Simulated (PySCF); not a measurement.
Exact mass, isotope pattern and composition

Species: `C#Cc1ccc(C(F)(F)F)o1`.

All values are calculated from tables of isotopes.

(1) What are the average molar mass and the monoisotopic mass?

(2) Work out the cluster of the molecular ion M+•, one line a nominal mass.

(3) Count the protons, neutrons and electrons of the monoisotopic species, and give its exact less its nominal mass.

(4) Find the degree of unsaturation and check the nitrogen rule.

(5) What resolving power m/Δm just matches the spacing of the species with one 13C and with one 17O?

(6) Give the mass fraction of each element.

## Answers

(1) For C7H3F3O, with standard atomic weights, 7 × 12.011 + 3 × 18.998 + 1 × 15.999 + 3 × 1.008 = 160.094 g/mol. From the most abundant isotopes (12C, 19F, 16O, 1H), 7 × 12.000000 + 3 × 18.998403 + 1 × 15.994915 + 3 × 1.007825 = 160.0136 u.

(2) 
```
nominal mass  m/z (centroid)  relative intensity
         160        160.0131               100.0
         161        161.0164                 7.6
         162        162.0187                 0.5
```

Lines under 0.1 % of the tallest are left out. One electron mass, 0.00055 u, is taken off.

(3) 80 protons, 80 neutrons and 80 electrons; 160.0136 − 160 = +0.0136 u.

(4) (2 × 7 + 2 + 0 − 6)/2 = 5; the structure has 1 ring and 4 π bonds. The nominal mass 160 is even, with 0 nitrogens, as the rule says.

(5) They lie 0.00086 u apart at mass 161.02, so m/Δm is about 190000.

(6) C 52.52 %, F 35.60 %, O 9.99 %, H 1.89 %.

The PBE0-D3(BJ)/def2-SVP geometry optimisation behind this (14 atoms in its input) took 80 s of wall time on one thread of Arm Neoverse V2, with a peak memory of 0.79 GiB. The host was shared, so the time is rough.
